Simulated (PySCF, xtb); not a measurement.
C2H4FNOSi, SMILES [SiH2](N=C=O)CF.

GFN2-xTB run with xtb at its own geometry gives an orbital gap of 5.20 eV and a dipole moment of 3.51 D.

Geometry: B3LYP-D3(BJ)/def2-SVP. This is a generated structure with no PubChem entry under its InChIKey; it may be hypothetical. One conformer was computed; it need not be the lowest.

Question: What does r2SCAN/def2-TZVP (PySCF) give? (Estimate from the structure and the level; the computed values follow.)

Answer: gap 7.05 eV (levels -7.38 and -0.33 eV), dipole 2.93 D.
